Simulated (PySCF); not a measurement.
Al(H)3(AsH3) (AlAsH6), SMILES [AlH3].[AsH3] (of its parts, which are bonded in the computed structure), neutral, multiplicity 1. Geometry: PBE0-D3(BJ)/def2-TZVP.

Computed with PBE0-D3(BJ)/def2-TZVP (PySCF 2.14.0).

Harmonic wavenumbers (cm⁻¹): 113, 198, 198, 206, 469, 469, 689, 756, 756, 905, 1010, 1010, 1877, 1877, 1882, 2281, 2299, 2299. Rotational constants (GHz): 39.53, 3.111, 3.111; symmetry number 3.

Q: Work out the zero-point energy and the ideal-gas rigid-rotor harmonic-oscillator thermochemistry at 298.15 K and 1 atm.

A: ZPE = ½ Σ hcν = ½ × 19292 cm⁻¹ = 115.39 kJ/mol. H − E(el) = 134.01 kJ/mol. Entropy in J/(mol K): translation 167.13, rotation 92.31, vibration 51.15, total 310.59. G − E(el) = 41.41 kJ/mol. Cp = 90.54 J/(mol K). Modes under 150 cm⁻¹ make the vibrational entropy uncertain.
